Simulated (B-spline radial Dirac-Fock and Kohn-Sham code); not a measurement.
# Scattering functions of Rf⁷⁹⁺

System: rutherfordium as Rf⁷⁹⁺, configuration [Ar] 3d7 (predicted ground configuration).

Method: relativistic Hartree-Fock (Dirac-Fock) wave functions, averaged over the configuration. Computed with a radial finite-basis atomic code. f₀ is the Fourier transform of the spherical electron density, S the Waller-Hartree incoherent function, and s = sin θ/λ. The electron scattering factor follows from the Mott-Bethe formula f_e = 0.023934 Å⁻¹·(Z − f₀)/s².

```csv
s (Å⁻¹),f₀,S,f_e (Å)
0,25.000,0.000,–
0.05,24.995,0.004,756.360
0.1,24.981,0.017,189.125
0.15,24.957,0.039,84.081
0.2,24.923,0.070,47.316
0.25,24.880,0.109,30.298
0.3,24.828,0.156,21.055
0.35,24.766,0.212,15.481
0.4,24.695,0.276,11.863
0.45,24.615,0.348,9.383
0.5,24.526,0.428,7.609
0.6,24.321,0.612,5.297
0.7,24.082,0.825,3.904
0.8,23.811,1.066,2.999
0.9,23.509,1.332,2.378
1,23.177,1.623,1.934
1.1,22.818,1.935,1.606
1.2,22.435,2.266,1.356
1.4,21.601,2.978,1.006
1.6,20.694,3.739,0.779
1.8,19.733,4.532,0.622
2,18.736,5.341,0.510
2.5,16.205,7.345,0.336
3,13.802,9.216,0.240
3.5,11.688,10.885,0.180
4,9.940,12.342,0.141
5,7.523,14.704,0.092
6,6.173,16.503,0.065
```

f₀ starts at the number of electrons, 25, and has fallen to half at s ≈ 3.31 Å⁻¹. The sum of ⟨r²⟩ over the electrons is 0.2608 bohr². For an ion f_e diverges as s goes to zero, because of the net charge.
